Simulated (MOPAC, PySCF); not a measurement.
Stepwise substitution at one centre (Sn OCH3-C2H5). All species are isolated molecules in the gas phase. One relaxed conformer stands for each flexible species; it need not be the lowest. Strings in code marks are SMILES.

Quantity: redistribution energy (mixed species minus the weighted end members), in eV. Semi-empirical values (MOPAC) are differences of heats of formation.

Level 1: frozen-core MP2/6-31G* (LANL2DZ on Sn) // PBE0-D4/def2-SVP (PySCF)
Level 2: AM1 // PBE0-D4/def2-SVP (MOPAC)
Level 3: PM3 // PBE0-D4/def2-SVP (MOPAC)
Level 4: PM6 // PBE0-D4/def2-SVP (MOPAC)

```json
[
 {"species": "1 of 4 OCH3 replaced by C2H5: `C[CH2][Sn]([O]C)([O]C)[O]C`", "level 1": "-0.153", "level 2": "-0.176", "level 3": "0.080", "level 4": "-0.144"},
 {"species": "2 of 4 OCH3 replaced by C2H5: `C[CH2][Sn]([CH2]C)([O]C)[O]C`", "level 1": "-0.163", "level 2": "-0.163", "level 3": "0.157", "level 4": "-0.137"}
]
```
